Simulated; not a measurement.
`CB[SiH](C)F` + `CCO` → `CCO[SiH](C)F` + `BC`  (cleavage of the Si–B bond)

Calculated with an electronic-structure code (gas phase, PBE0-D4/def2-TZVP geometries, no zero-point term in ΔE). CCSD(T)/CBS is the MP2 limit (def2-TZVPP, def2-QZVPP) plus CCSD(T) − MP2 in def2-TZVPP, frozen cores. This one scheme is used for every species. DFT in def2-TZVPP. B3LYP here is the variant with VWN-RPA as its local correlation; programs differ in this. Each species was taken in one conformer, which may not be the lowest.

| level | ΔE (kJ/mol) | difference from CCSD(T)/CBS |
| --- | --- | --- |
| PBE-D4 | -120.9 | 22.2 |
| r2SCAN-D4 | -139.9 | 3.2 |
| PBE0-D4 | -128.7 | 14.4 |
| B3LYP-D4 | -143.0 | 0.1 |
| ωB97X-V | -140.8 | 2.3 |
| ωB97M-V | -145.7 | -2.6 |
| B2PLYP | -146.6 | -3.5 |
| PBE | -119.4 | 23.7 |
| r2SCAN | -139.3 | 3.8 |
| PBE0 | -127.4 | 15.7 |
| B3LYP | -140.7 | 2.4 |
| HF/def2-TZVPP | -161.9 | -18.8 |
| MP2/def2-TZVPP | -151.0 | -7.9 |
| SCS-MP2/def2-TZVPP | -151.8 | -8.7 |
| CCSD/def2-TZVPP | -145.1 | -2.0 |
| CCSD(T)/def2-TZVPP | -143.3 | -0.2 |
| HF/def2-QZVPP | -163.5 | -20.4 |
| MP2/def2-QZVPP | -151.4 | -8.3 |
| SCS-MP2/def2-QZVPP | -152.1 | -9.0 |
| HF/CBS(def2) | -163.7 | -20.6 |
| MP2/CBS(def2) | -150.8 | -7.7 |
| CCSD/CBS(def2) | -145.0 | -1.9 |
| CCSD(T)/CBS | -143.1 | 0 |

Largest T1 diagnostic among the species: 0.011.

In def2-TZVPP, CCSD(T) changes the Hartree–Fock value by +18.6 kJ/mol (the triples alone add +1.9 kJ/mol) and MP2 changes it by +10.9 kJ/mol. From PBE to PBE0 (25 % exact exchange), in def2-TZVPP and without D4, ΔE moves by −8.1 kJ/mol.

CCSD(T)/CBS has its own doubt, a few kJ/mol and more with outer-core shells, so smaller differences from it don't rank the levels.

Wall-clock times of runs on species here (7 to 15 atoms): PBE-D4/def2-TZVPP single point (4 runs), 1.5 to 4.5 s each on 2 to 4 threads, plus one NVIDIA H100 GPU for one of the runs; PBE0-D4/def2-TZVP vibrational analysis (2 runs), 38 to 63 s each on 2 threads. They ran on AMD EPYC 7R13 or Arm Neoverse V1 (where recorded). Some hosts and some GPUs were shared, and the program was a development build.
